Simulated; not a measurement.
Reactions of Cl2H5NSi2 (`N[Si]([SiH3])(Cl)Cl`).

Calculated with an electronic-structure code (gas phase, PBE0-D4/def2-TZVP geometries, no zero-point term in ΔE). CCSD(T)/CBS is the MP2 limit (def2-TZVPP, def2-QZVPP) plus CCSD(T) − MP2 in def2-TZVPP, frozen cores. This one scheme is used for every species, atoms too. For atomizations the MP2-based limit and the directly extrapolated one differ by several kJ/mol either way, and by 10 to 25 for some Ge, Se and Sn compounds, so smaller differences from it don't rank the levels. DFT in def2-TZVPP. B3LYP here is the variant with VWN-RPA as its local correlation; programs differ in this. No spin–orbit coupling; open shells (•) take unrestricted orbitals. Spin–orbit coupling would lower the free atoms: a little for Cl, Si. Each species was taken in one conformer, which may not be the lowest.

| reaction | B3LYP-D4 (kcal/mol) | PBE-D4 (kcal/mol) | ωB97M-V (kcal/mol) | MP2/CBS(def2) (kcal/mol) | CCSD(T)/CBS(def2) (kcal/mol) |
| --- | --- | --- | --- | --- | --- |
| `N[Si]([SiH3])(Cl)Cl` + H₂ → `N[SiH]([SiH3])Cl` + HCl | 20.1 | 20.3 | 20.4 | 22.8 | 20.0 |
| `N[Si]([SiH3])(Cl)Cl` + H–F → `N[Si](F)(Cl)Cl` + SiH₄ | -35.8 | -30.4 | -37.8 | -35.8 | -35.4 |
| `N[Si]([SiH3])(Cl)Cl` + H₂ → `N[SiH](Cl)Cl` + SiH₄ | -4.6 | -1.3 | -6.3 | -4.8 | -5.2 |
| `N[Si]([SiH3])(Cl)Cl` → 2 Cl• + 5 H• + N• + 2 Si• | 762.7 | 770.1 | 769.9 | 777.6 | 767.5 |
| `N[Si]([SiH3])(Cl)Cl` + NH₃ → `N[Si](N)([SiH3])Cl` + HCl | 8.8 | 9.6 | 9.0 | 9.8 | 8.8 |
| `N[Si]([SiH3])(Cl)Cl` + H–F → `N[Si](F)([SiH3])Cl` + HCl | -10.6 | -8.3 | -10.3 | -7.5 | -9.5 |
| `N[Si]([SiH3])(Cl)Cl` + NH₃ → `N[Si](N)(Cl)Cl` + SiH₄ | -18.2 | -14.1 | -20.1 | -19.9 | -18.6 |
| `N[Si]([SiH3])(Cl)Cl` + CH₄ → `C[Si]([SiH3])(Cl)Cl` + NH₃ | 14.7 | 12.9 | 14.1 | 14.1 | 13.8 |
| `N[Si]([SiH3])(Cl)Cl` + `NN` → `NN[SiH3]` + `N[SiH](Cl)Cl` | -9.3 | -5.6 | -10.8 | -11.2 | -9.6 |
| `N[Si]([SiH3])(Cl)Cl` + CH₃OH → `CO[Si]([SiH3])(Cl)Cl` + NH₃ | -12.8 | -11.3 | -12.2 | -12.6 | -12.5 |

Largest T1 diagnostic: 0.012, for Si•.

Wall-clock times of runs on species here (2 to 12 atoms): PBE-D4/def2-TZVPP single point (18 runs), 0.1 to 16 s each on 2 to 4 threads; B97M-V/def2-TZVPP single point (18 runs), 0.15 to 44 s each on 2 to 4 threads; CCSD(T)/def2-TZVPP single point (18 runs), 0.1 s to 4.6 min each on 2 to 4 threads, plus one NVIDIA H100 GPU for 2 of the runs; PBE0-D4/def2-TZVP vibrational analysis (17 runs), 0.15 s to 4.5 min each on 2 to 4 threads. They ran on various AMD EPYC, Arm Neoverse and Intel Xeon processors (where recorded). Some hosts and some GPUs were shared, so the times are rough. The program was a development build.
